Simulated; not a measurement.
Values are calculated unless marked as measured or tabulated.
The polonium ion Po4+, 80 electrons, occupied as [Hg] (the NIST ground configuration).

Code: a radial shooting solver on a logarithmic mesh with Libxc functionals. Model: scalar-relativistic Kohn-Sham, PBE, spin-polarised, spherical densities, finite nucleus; Fermi nuclear charge, rms radius 5.5628 fm.

Energy parts (eV):
part                       energy
total                  -603610.31
kinetic                 686575.81
electron-nucleus      -1506897.10
Hartree                 227636.72
exchange-correlation    -10925.73

Orbitals (lengths in bohr, moments of r in powers of bohr; r(90%) holds 90 % of the orbital's charge):
| orbital | occ. | eigenvalue (eV) | <r^4> | <r^2> | <r> | r(90%) |
|---|---|---|---|---|---|---|
| 1s | 2 | -93252.01 | 3.136e-07 | 0.0003356 | 0.01554 | 0.0285 |
| 2s | 2 | -16865.69 | 0.00004479 | 0.005075 | 0.06539 | 0.102 |
| 2p | 6 | -14398.82 | 0.00003776 | 0.004359 | 0.05968 | 0.0974 |
| 3s | 2 | -4124.550 | 0.001599 | 0.03258 | 0.1687 | 0.248 |
| 3p | 6 | -3421.833 | 0.001804 | 0.03395 | 0.1711 | 0.256 |
| 3d | 10 | -2725.319 | 0.001386 | 0.02815 | 0.1551 | 0.240 |
| 4s | 2 | -990.6456 | 0.03432 | 0.1545 | 0.3701 | 0.530 |
| 4p | 6 | -760.3232 | 0.04631 | 0.1775 | 0.3954 | 0.572 |
| 4d | 10 | -499.9373 | 0.06123 | 0.1978 | 0.4142 | 0.615 |
| 4f | 14 | -214.1131 | 0.09126 | 0.2189 | 0.4289 | 0.676 |
| 5s | 2 | -212.4698 | 0.7658 | 0.7327 | 0.8092 | 1.15 |
| 5p | 6 | -146.8508 | 1.324 | 0.9510 | 0.9194 | 1.32 |
| 5d | 10 | -73.4873 | 3.718 | 1.529 | 1.156 | 1.71 |
| 6s | 2 | -53.8284 | 22.24 | 3.953 | 1.884 | 2.68 |

The highest occupied level is 6s at -53.828 eV. Summed over all electrons, <r^2> = 37.37 bohr^2, which gives a Langevin (diamagnetic) susceptibility term of -29.6 x 10^-6 cm^3/mol.

The calculation behind this took 0.29 s of wall time on one thread (processor not recorded).
